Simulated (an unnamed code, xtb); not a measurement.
C2H10InN: which of two structures lies lower

Structure I is `C[NH2+][InH2-][CH3]`, a singlet and structure II is a singlet given by its coordinates. Both are isolated molecules in the gas phase, relaxed with PBE0-D4/def2-SVP; the shapes shown needn't be the lowest conformers.

I (Å):

```xyz
14

C    -0.4362    0.3824   -0.6099
C     0.9469   -0.9678    2.5849
In   -0.7353    0.4207    2.6516
N    -0.4204    1.3644    0.4702
H     0.3639   -0.3525   -0.4445
H    -1.3915   -0.1610   -0.5912
H    -0.3032    0.8289   -1.6098
H    -1.1537    2.0613    0.3418
H     0.4602    1.8785    0.4856
H    -0.5566    1.9213    3.5335
H    -2.3463   -0.1890    2.3435
H     0.7814   -1.7741    1.8538
H     1.0890   -1.4376    3.5706
H     1.8842   -0.4477    2.3310
```

II (Å):

```xyz
14

C     0.6078    1.3413    1.0169
C    -0.8707   -1.3597   -1.1329
In    0.7613    0.0337   -0.7260
N     0.1101    1.6928   -2.3616
H     0.9169    0.8022    1.9263
H    -0.4277    1.6834    1.1721
H     1.2585    2.2248    0.9220
H     2.3408   -0.2797   -1.4188
H    -1.8484   -0.9164   -0.8856
H    -0.8849   -1.6733   -2.1886
H    -0.7566   -2.2692   -0.5220
H     0.1413    1.3147   -3.3077
H     0.7283    2.5028   -2.3362
H    -0.8388    2.0267   -2.1967
```

Close contacts (Å): C1–In3 2.18, C2–In3 2.18, In3–N4 2.42, C1–H5 1.10, C1–H6 1.10, C1–H7 1.10, C2–H9 1.10, C2–H10 1.10, C2–H11 1.10, In3–H8 1.75, N4–H12 1.02, N4–H13 1.02, N4–H14 1.02.

Quicker runs give these differences E(II) − E(I): GFN2-xTB +8.8 kcal/mol; HF/STO-3G −6.9 kcal/mol (at GFN2-xTB geometries); r2SCAN-D4/def2-SVP −8.9 kcal/mol (at GFN2-xTB geometries).

Task: Which of the two would you expect CCSD(T)/def2-SVP + ΔMP2/def2-TZVPP electronic energies to favour?

Result: Structure II; the calculation gives E(II) − E(I) = −12.7 kcal/mol.

How the difference moves with the method:

```
                             level          geometry  E(II) − E(I) (kcal/mol)  departure from the last row (kcal/mol)  job, with rough time for the two
                          GFN2-xTB          GFN2-xTB                      +8.8                                   +21.5                      optimisation
                         HF/STO-3G          GFN2-xTB                      −6.9                                    +5.8              single point, 0.76 s
                r2SCAN-D4/def2-SVP          GFN2-xTB                      −8.9                                    +3.7                 single point, 4 s
                  PBE0-D4/def2-SVP  PBE0-D4/def2-SVP                      −8.1                                    +4.5                optimisation, 72 s
                       HF/def2-SVP  PBE0-D4/def2-SVP                      −7.0                                    +5.6           part of the CCSD(T) run
                      MP2/def2-SVP  PBE0-D4/def2-SVP                     −10.1                                    +2.5           part of the CCSD(T) run
                  CCSD(T)/def2-SVP  PBE0-D4/def2-SVP                      −8.6                                    +4.1                      single point
CCSD(T)/def2-SVP + ΔMP2/def2-TZVPP  PBE0-D4/def2-SVP                     −12.7                                                        single point, 46 s
```

GFN2-xTB puts the two in the other order. The largest departure from CCSD(T)/def2-SVP + ΔMP2/def2-TZVPP is that of GFN2-xTB, 21.5 kcal/mol. The last row adds to CCSD(T) the change of the MP2 difference between the two basis sets, here −4.1 kcal/mol, a large step that makes the value less sure.

With thermal terms from frequencies at re-optimised GFN2-xTB minima (ideal gas, soft modes damped towards free rotors, one conformer each, 298.15 K, 1 atm): on the last row, ΔE + ΔZPE = −13.0, ΔH = −12.1, ΔG = −14.3 kcal/mol.

The correlated steps freeze 7 core orbitals; the filled d shell of In is correlated, in a basis made for valence electrons. Atoms past krypton carry core potentials in the def2 sets, other sets are all-electron and non-relativistic, and no spin–orbit term is included. Programs: unnamed code, xtb 6.7.1; the last row on 2 threads of Arm Neoverse V2 on a shared host.
